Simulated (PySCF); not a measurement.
GeHFCl2, SMILES [F][GeH]([Cl])[Cl]. Atoms are numbered in the order given.

```xyz
5

Ge     0.3345    -0.3237     0.0000
F     -0.6378    -1.7721     0.0000
Cl    -0.1995     0.7950    -1.7557
Cl    -0.1995     0.7950     1.7557
H      1.8212    -0.7217     0.0000
```
Charge 0, spin multiplicity 1.

Geometry: PBE-D3(BJ)/def2-SVP.

Level of theory: ωB97X/def2-TZVPD in PySCF.

ESP charges are fitted to the potential on shells at 1.4 to 2.0 van der Waals radii. Atomic charges (e):

```
atom    IAO  ESP fit  meta-Löwdin
----  -----  -------  -----------
Ge1    1.17     0.21          ___
F2    -0.52    -0.18          ___
Cl3   -0.29    -0.07          ___
Cl4   -0.29    -0.07          ___
H5    -0.08     0.11          ___
```

Problem. What belongs in the gaps? (Estimate from the structure and the level; the computed values follow.)

Solution. 
- Ge1, meta-Löwdin: 1.10
- F2, meta-Löwdin: -0.50
- Cl3, meta-Löwdin: -0.27
- Cl4, meta-Löwdin: -0.27
- H5, meta-Löwdin: -0.05
